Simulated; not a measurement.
Reactions of `O[SiH](O)C[SiH2]F`.

Program: an electronic-structure code. Geometries: PBE0-D4/def2-TZVP. ΔE: electronic, gas phase. CBS: MP2 limit from def2 TZ/QZ plus the TZ coupled-cluster correction, frozen cores. This one scheme is used for every species. Functionals use def2-TZVPP. No spin–orbit coupling; open shells (•) take unrestricted orbitals. One conformer a species, not always the lowest.

```csv
reaction,B2PLYP (kJ/mol)
`O[SiH](O)C[SiH2]F` → `O[SiH](O)CF` + `[SiH2]`,497
`O[SiH](O)C[SiH2]F` + `N[SiH](O)Cl` → `O[SiH](O)N[SiH](O)Cl` + `C[SiH2]F`,-67
`O[SiH](O)C[SiH2]F` + NH₃ → `NC[SiH2]F` + `O[SiH2]O`,115
`O[SiH](O)C[SiH2]F` + `N[SiH](O)F` → `O[SiH](F)N[SiH2]F` + `C[SiH](O)O`,-58
`O[SiH](O)C[SiH2]F` → `C[SiH](O)O` + `F[SiH]`,213
`O[SiH](O)C[SiH2]F` → `[CH2][SiH](O)O`• + `F[SiH2]`•,398
`O[SiH](O)C[SiH2]F` → `CO[SiH2][SiH](O)F`,140
`O[SiH](O)C[SiH2]F` + HCl → `O[SiH](O)C[SiH2]Cl` + H–F,43
`O[SiH](O)C[SiH2]F` + `B[SiH2]O` → `B[SiH2]O[SiH2]F` + `C[SiH](O)O`,-117
`O[SiH](O)C[SiH2]F` + NH₃ → `NC[SiH](O)O` + `F[SiH3]`,114
```

Give the CCSD(T)/CBS values in the same order. (An estimate is asked.)

The calculation gave: 509, -65, 124, -55, 225, 421, 149, 34, -112, 121 kJ/mol.

Largest T1 diagnostic: 0.015, for `F[SiH]`.

Wall times of runs on species here: PBE0-D4/def2-TZVP vibrational analysis (14 runs), 0.9 s to 2.5 min each. They ran on 2 to 4 threads of various AMD EPYC and Arm Neoverse processors (where recorded). Some shared hosts; development build.
